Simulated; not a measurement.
Effect of the nuclear size on neutral radon, [Rn]. Calculated with a radial shooting solver on a logarithmic mesh with Libxc functionals: Dirac Kohn-Sham, exchange-only LDA, spin-unpolarised, spherical densities, finite nucleus; Fermi nuclear charge, rms radius 5.6915 fm. The rms radius is varied about that value; shifts are against it.

\begin{tabular}{lrrrrrrrrr}
rms radius (fm) & total energy shift (eV) & density at nucleus (e/bohr^3) & 1s1/2 shift (meV) & 2s1/2 shift (meV) & 5p1/2 shift (meV) & 6s1/2 shift (meV) & 6p1/2 shift (meV) & 6p3/2 shift (meV) & 7s1/2 (empty) shift (meV) \\ \hline
4.6613 & -67.2 & 4.124e+06 & -26500 & -4190 & -0.356 & -8.68 & 0.173 & 0.544 & -0.463 \\
5.4809 & -14.3 & 3.813e+06 & -5640 & -892 & -0.078 & -1.85 & 0.037 & 0.116 & -0.099 \\
5.6915 & 0 & 3.744e+06 & 0.000 & 0.000 & 0.000 & 0.000 & 0.000 & 0.000 & 0.000 \\
5.9761 & 19.8 & 3.656e+06 & 7800 & 1230 & 0.109 & 2.55 & -0.050 & -0.160 & 0.136 \\
6.8298 & 82.0 & 3.427e+06 & 32300 & 5110 & 0.466 & 10.6 & -0.207 & -0.664 & 0.564 \\
\end{tabular}

Slopes of the eigenvalues against <r^2> in GHz/fm^2, as finite differences over the two radii next to the reference (eigenvalue slopes, not the field-shift constants of lines): 1s1/2 573000, 2s1/2 90500, 5p1/2 7.98, 6s1/2 187, 6p1/2 -3.70, 6p3/2 -11.8, 7s1/2 (empty) 10.0.

Cost: 5 timed runs behind this took 0.19 s of wall time each, on one thread (processor not recorded).
